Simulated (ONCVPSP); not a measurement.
# Scattering properties, ONCV potential for Te

Te, optimised norm-conserving Vanderbilt (ONCV), made with ONCVPSP 4.0.1 (PBE, fully relativistic). Core [Ar] 3d10, reference 4s2 4p6 4d10 5s2 5p4. Waves: 4s+5s: rc 1.45 bohr, ncon 4, nbas 7, qcut 6.9 1/bohr, 2 projectors; 4p+5p: rc 1.60 bohr, ncon 5, nbas 9, qcut 8.3 1/bohr, 2 projectors; 4d: rc 1.45 bohr, ncon 3, nbas 8, qcut 10 1/bohr, local. Local part: the d channel. Core correction: Teter function, fcfact 2.25, rcfact 1.7.

Open shells are filled in proportion to 2j + 1.

The phase is arctan(r·R′/R) of the radial function R(r), unwrapped; energies in Ha, scanned from -8 to 5 Ha. A pole is an energy at which the radial function vanishes at the test radius. The pseudo phase is shifted by a multiple of π to meet the all-electron one at the reference energy, and phase errors are pseudo minus all-electron; the curves can meet again beyond the range given. Levels narrower than the energy grid can be missing from the lists of poles.

```tsv
channel	radius (bohr)	reference energy (Ha)	poles, all-electron	poles, pseudo	unbroken range about the reference energy with phases within 0.05 rad	phase error 1 Ha above the reference energy (rad)
s	1.47	-0.55	-5.82	-5.82	the whole range	+0.005
p3/2	1.62	-0.21	-3.91	-7.17, -3.90	-4.3 to 4.9	+0.023
p1/2	1.62	-0.24	-4.30, 4.88	-4.31, -2.21	-1.4 to 2.7	+0.037
d5/2	1.47	-1.51	-0.77	-0.78	below 1.3	+0.002
d3/2	1.47	-1.56	-0.85	-0.78	-1.8 to 0.8	+0.020
```

Note: ghosts flagged at negative energy: p3/2 at -197.5 eV, p1/2 at -61.8 eV; GHOST(+) flagged for s at 370.3 eV. A true bound ghost makes a file unfit for plane-wave use. The potential misses its own reference levels by up to 0.9 eV.

Phases in the s channel:

| E (Ha) | all-electron | pseudo |
| --- | --- | --- |
| -7.96 | 1.275 | 1.279 |
| -7.60 | 1.245 | 1.249 |
| -7.24 | 1.196 | 1.201 |
| -6.88 | 1.095 | 1.101 |
| -6.52 | 0.720 | 0.731 |
| -6.16 | -1.128 | -1.127 |
| -5.80 | -1.581 | -1.580 |
| -5.44 | -1.695 | -1.694 |
| -5.08 | -1.754 | -1.752 |
| -4.72 | -1.795 | -1.792 |
| -4.36 | -1.830 | -1.827 |
| -4.00 | -1.863 | -1.860 |
| -3.64 | -1.898 | -1.895 |
| -3.28 | -1.937 | -1.934 |
| -2.92 | -1.983 | -1.980 |
| -2.56 | -2.039 | -2.036 |
| -2.20 | -2.110 | -2.107 |
| -1.84 | -2.205 | -2.203 |
| -1.48 | -2.337 | -2.335 |
| -1.12 | -2.526 | -2.525 |
| -0.76 | -2.796 | -2.796 |
| -0.40 | -3.151 | -3.150 |
| -0.04 | -3.525 | -3.523 |
| 0.32 | -3.833 | -3.829 |
| 0.68 | -4.054 | -4.047 |
| 1.04 | -4.206 | -4.198 |
| 1.40 | -4.313 | -4.304 |
| 1.76 | -4.392 | -4.382 |
| 2.12 | -4.452 | -4.441 |
| 2.48 | -4.499 | -4.487 |
| 2.84 | -4.537 | -4.525 |
| 3.20 | -4.569 | -4.555 |
| 3.56 | -4.596 | -4.581 |
| 3.92 | -4.619 | -4.603 |
| 4.28 | -4.640 | -4.622 |
| 4.64 | -4.658 | -4.639 |
| 5.00 | -4.675 | -4.655 |

Time and hardware: the ONCVPSP run behind this took 8 s (wall time) on one thread (processor not recorded).
